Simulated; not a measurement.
C24H8CrN16⁻, that is Cr tetrapyrazinoporphyrazine with one electron more. Total charge -1; quartet. Geometry r2SCAN-D4/def2-SVP, that of the neutral quintet; atoms count from 1.

```xyz
49

C    -5.4492   -3.3887   -0.6012
C    -5.4602   -2.8435   -1.9076
N    -4.5163   -2.0194   -2.3638
C    -3.5617   -1.7614   -1.4696
C    -3.5496   -2.3065   -0.1680
N    -4.4929   -3.1293    0.2912
C    -2.3560   -1.7897    0.4976
N    -2.0157   -2.0861    1.7374
C    -0.9393   -1.6219    2.3426
N     0.0189   -0.7697    1.8301
C     0.9874   -0.5260    2.7835
N     2.0605    0.2332    2.6706
C     2.3821    0.9062    1.5825
N     1.6944    0.9603    0.3862
C     2.3616    1.7812   -0.5014
N     2.0172    2.0840   -1.7384
C     0.9371    1.6251   -2.3413
N    -0.0173    0.7675   -1.8311
C    -0.9892    0.5285   -2.7826
N    -2.0582   -0.2368   -2.6722
C    -2.3757   -0.9160   -1.5867
N    -1.6900   -0.9670   -0.3892
C    -0.6437    1.2809   -3.9865
N    -1.2830    1.3619   -5.1537
C    -0.6729    2.1524   -6.0375
C     0.5350    2.8373   -5.7620
N     1.1714    2.7560   -4.5930
C     0.5592    1.9654   -3.7111
C     3.5607    2.2901    0.1609
N     4.5067    3.1086   -0.2998
C     5.4679    3.3605    0.5898
C     5.4807    2.8123    1.8947
N     4.5328    1.9938    2.3531
C     3.5734    1.7435    1.4620
C     0.6340   -1.2663    3.9926
N     1.2673   -1.3377    5.1636
C     0.6502   -2.1178    6.0519
C    -0.5590   -2.8008    5.7773
N    -1.1891   -2.7296    4.6041
C    -0.5694   -1.9503    3.7175
H    -6.2577   -4.0600   -0.2868
H    -6.2766   -3.0976   -2.5947
H    -1.1474    2.2637   -7.0201
H     0.9864    3.4725   -6.5341
H     6.2790    4.0278    0.2737
H     6.3019    3.0592    2.5786
H     1.1190   -2.2212    7.0382
H    -1.0168   -3.4255    6.5541
Cr    0.0020   -0.0029   -0.0014
```

Single mean-field runs in def2-SVP are fitted with def2-universal-jkfit. The charge -1 quartet is spin-contaminated (final ⟨S²⟩ up to 4.64, 3.75 for a pure state).

**Question.** Estimate the Mulliken populations of the heavy atoms from the PBE0/def2-SVP orbitals of the program.

**Answer.** 
```csv
atom,charge (e),spin (α − β),d electrons
C1,0.01,-0.06,–
C2,0.02,0.05,–
N3,-0.10,-0.04,–
C4,-0.03,0.02,–
C5,-0.04,-0.06,–
N6,-0.10,0.04,–
C7,0.16,0.09,–
N8,-0.11,-0.15,–
C9,0.16,0.09,–
N10,-0.47,-0.12,–
C11,0.13,-0.13,–
N12,-0.07,0.06,–
C13,0.13,-0.13,–
N14,-0.47,-0.12,–
C15,0.16,0.09,–
N16,-0.11,-0.15,–
C17,0.16,0.09,–
N18,-0.47,-0.12,–
C19,0.13,-0.13,–
N20,-0.07,0.06,–
C21,0.13,-0.13,–
N22,-0.47,-0.12,–
C23,-0.03,0.02,–
N24,-0.10,-0.04,–
C25,0.02,0.05,–
C26,0.01,-0.06,–
N27,-0.10,0.04,–
C28,-0.04,-0.06,–
C29,-0.04,-0.06,–
N30,-0.10,0.04,–
C31,0.01,-0.06,–
C32,0.02,0.05,–
N33,-0.10,-0.04,–
C34,-0.03,0.02,–
C35,-0.03,0.02,–
N36,-0.10,-0.04,–
C37,0.02,0.05,–
C38,0.01,-0.06,–
N39,-0.10,0.04,–
C40,-0.04,-0.06,–
Cr49,0.81,3.99,4.50
```
Mulliken values depend strongly on the basis.

**Question.** Where does the spin sit?

**Answer.** Summed by element: C -0.32, N -0.68, H 0.00, Cr 3.99, of 3 unpaired in all. Largest on single atoms: Cr49 3.99, N8 -0.15, N16 -0.15.

**Question.** And the Mayer bond orders between heavy atoms (over 0.3, the first 40 of 52)?

**Answer.** N10–Cr49 0.53 (1.99 Å); N14–Cr49 0.53 (1.99 Å); N18–Cr49 0.53 (1.99 Å); N22–Cr49 0.53 (1.99 Å); C1–C2 1.31 (1.42 Å); C1–N6 1.53 (1.33 Å); C2–N3 1.54 (1.33 Å); N3–C4 1.51 (1.33 Å); C4–C5 1.27 (1.41 Å); C4–C21 1.08 (1.46 Å); C5–N6 1.53 (1.33 Å); C5–C7 1.05 (1.46 Å); C7–N8 1.54 (1.32 Å); C7–N22 1.25 (1.38 Å); N8–C9 1.54 (1.32 Å); C9–N10 1.25 (1.38 Å); C9–C40 1.05 (1.46 Å); N10–C11 1.16 (1.38 Å); C11–N12 1.56 (1.32 Å); C11–C35 1.08 (1.46 Å); N12–C13 1.56 (1.32 Å); C13–N14 1.16 (1.38 Å); C13–C34 1.08 (1.46 Å); N14–C15 1.25 (1.38 Å); C15–N16 1.54 (1.32 Å); C15–C29 1.05 (1.46 Å); N16–C17 1.54 (1.32 Å); C17–N18 1.25 (1.38 Å); C17–C28 1.05 (1.46 Å); N18–C19 1.16 (1.38 Å); C19–N20 1.56 (1.32 Å); C19–C23 1.08 (1.46 Å); N20–C21 1.56 (1.32 Å); C21–N22 1.16 (1.38 Å); C23–N24 1.51 (1.33 Å); C23–C28 1.27 (1.41 Å); N24–C25 1.54 (1.33 Å); C25–C26 1.31 (1.42 Å); C26–N27 1.53 (1.33 Å); N27–C28 1.53 (1.33 Å).
